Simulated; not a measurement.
Values are calculated unless marked as measured or tabulated.
Lv0.5+, 115.5 electrons, occupied as [Rn] 5f14 6d10 7p(up 2, down 2) 7s(up 1, down 0.5) (fractional occupations, a model configuration). Code: a radial shooting solver on a logarithmic mesh with Libxc functionals. Model: scalar-relativistic Kohn-Sham, PBE, spin-polarised, spherical densities, finite nucleus; Fermi nuclear charge, rms radius 6.12 fm (estimated from 0.836 A^(1/3) + 0.57 fm).

Local quantities along the radius. ELF = 1/(1 + alpha^2) is the electron localisation function; alpha = (tau - tau_W)/tau_unif compares the Pauli kinetic energy density with that of the uniform gas (summed over spins); 4 pi r^2 rho is in e/bohr; -r V(r) is the screened charge that the Kohn-Sham potential of spin up presents (atomic units). tau is taken from the large components.

r (bohr)     ELF    alpha  4 pi r^2 rho  -r V(r)
0.0009565  1.000  0.01667         82.15    115.1
0.001317   0.999  0.02327         107.2    114.7
0.0018     0.999  0.03412         134.1    114.3
0.002478   0.997  0.05453         160.9    113.6
0.003413   0.991  0.09615         181.4    112.7
0.004662   0.966   0.1872         188.8    111.6
0.006421   0.854   0.4134         180.1    110.1
0.008842   0.546   0.9116         161.7    108.2
0.01208    0.336    1.406         154.5    105.7
0.01664    0.452    1.100         180.3    102.6
0.02291    0.707   0.6438         229.0    98.63
0.0313     0.738   0.5951         244.9    93.85
0.0431     0.466    1.071         207.8    87.89
0.05936    0.389    1.252         201.6    80.83
0.08109    0.670   0.7025         244.7    72.96
0.1117     0.550   0.9039         209.5    63.88
0.1538     0.376    1.289         171.4    54.13
0.2101     0.690   0.6710         193.1    44.54
0.2893     0.458    1.087         117.2    35.05
0.3953     0.418    1.180         81.50    26.56
0.5443     0.636   0.7558         76.88    18.80
0.7496     0.438    1.132         43.00    12.50
1.024      0.539   0.9253         25.94    8.074
1.41       0.524   0.9536         13.87    4.967
1.942      0.406    1.208         6.096    3.045
2.653      0.454    1.096         2.733    1.995
3.654      0.464    1.075        0.9857    1.395
5.032      0.195    2.032        0.1962    1.045
6.874      0.016    7.924       0.01707   0.8419
9.467      0.000    78.05     0.0003942   0.6150

On this mesh the ELF has minima near r = 0.012, 0.051, 0.13, 0.34, 0.75, 1.9 bohr, which separate the shells, and maxima near 0.027 (0.76), 0.095 (0.68), 0.21 (0.69), 0.54 (0.64), 1.2 (0.57), 3.1 (0.49).

Cost: the calculation behind this took 0.59 s of wall time on one thread of Intel Xeon Platinum 8259CL. The host was shared, so the time is rough.
